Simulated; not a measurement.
Ligand exchange: B(CH3)(SiH3)2 + C3H10Si → B(SiH3)3 + C4H10

Species: B(CH3)(SiH3)2, singlet; C3H10Si `CC(C)[SiH3]`, singlet; B(SiH3)3, singlet; C4H10 (isobutane) `CC(C)C`, singlet. The partners trade CH3 for SiH3: B–CH3 and C–SiH3 bonds give way to B–SiH3 and C–CH3.

Shapes, held fixed at every level: PBE0-D4/def2-TZVP. Programs: an electronic-structure code. The zero-point and thermal change to 298 K, harmonic and unscaled (PBE0-D4/def2-TZVP), is +4.4 kJ/mol.

```json
{"level": "SPW92/def2-TZVPP", "kind": "LDA", "ΔH(298 K) (kJ/mol)": "+32.9", "less CCSD(T)/CBS estimate": "-0.3", "core time (sum over the molecules)": "18 s"}
{"level": "PBE-D4/def2-TZVPP", "kind": "GGA", "ΔH(298 K) (kJ/mol)": "+32.0", "less CCSD(T)/CBS estimate": "-1.2", "core time (sum over the molecules)": "33 s"}
{"level": "B3LYP-D4/def2-TZVPP", "kind": "global hybrid", "ΔH(298 K) (kJ/mol)": "+36.6", "less CCSD(T)/CBS estimate": "+3.4", "core time (sum over the molecules)": "66 s"}
{"level": "BHLYP-D4/def2-TZVPP", "kind": "global hybrid", "ΔH(298 K) (kJ/mol)": "+35.5", "less CCSD(T)/CBS estimate": "+2.3", "core time (sum over the molecules)": "38 s"}
{"level": "r2SCAN0-D4/def2-TZVPP", "kind": "global hybrid", "ΔH(298 K) (kJ/mol)": "+34.7", "less CCSD(T)/CBS estimate": "+1.5", "core time (sum over the molecules)": "55 s"}
{"level": "wB97X-V/def2-TZVPP", "kind": "range-separated hybrid", "ΔH(298 K) (kJ/mol)": "+34.7", "less CCSD(T)/CBS estimate": "+1.5", "core time (sum over the molecules)": "97 s"}
{"level": "CCSD(T)/CBS estimate", "kind": "coupled cluster or CI", "ΔH(298 K) (kJ/mol)": "+33.2", "less CCSD(T)/CBS estimate": "0.0", "core time (sum over the molecules)": "22 min"}
```

The highest level, CCSD(T)/CBS estimate, gives ΔH(298 K) = +33.2 kJ/mol; the levels span +32.0 to +36.6. The column of differences is taken from that level and isn't an error. No measured value is set beside it here. The CBS estimate extrapolates MP2 from def2-TZVPP and def2-QZVPP and adds CCSD(T) − MP2 in the triple-zeta set, cores frozen. Core time is wall time times threads, on shared x86 and Arm servers, and rough.

Timing: 28 of the runs behind this (inputs of 13 to 14 atoms) took 0.85 s to 2.5 min of wall time each (median 3.1 s), on 2 to 4 threads of various AMD EPYC, Arm Neoverse and Intel Xeon processors (where recorded), plus one NVIDIA H100 GPU for 6 of the runs. For example: PBE-D4/def2-TZVPP single point (4 runs), 1.5 to 3.3 s each on 2 to 4 threads, plus one NVIDIA H100 GPU for one of the runs; PBE0-D4/def2-TZVP vibrational analysis (4 runs), 83 s to 2.5 min each on 2 to 4 threads, plus one NVIDIA H100 GPU for one of the runs. The times give a sense of scale, and aren't a controlled comparison. Some hosts and some GPUs were shared, and the program was a development build.
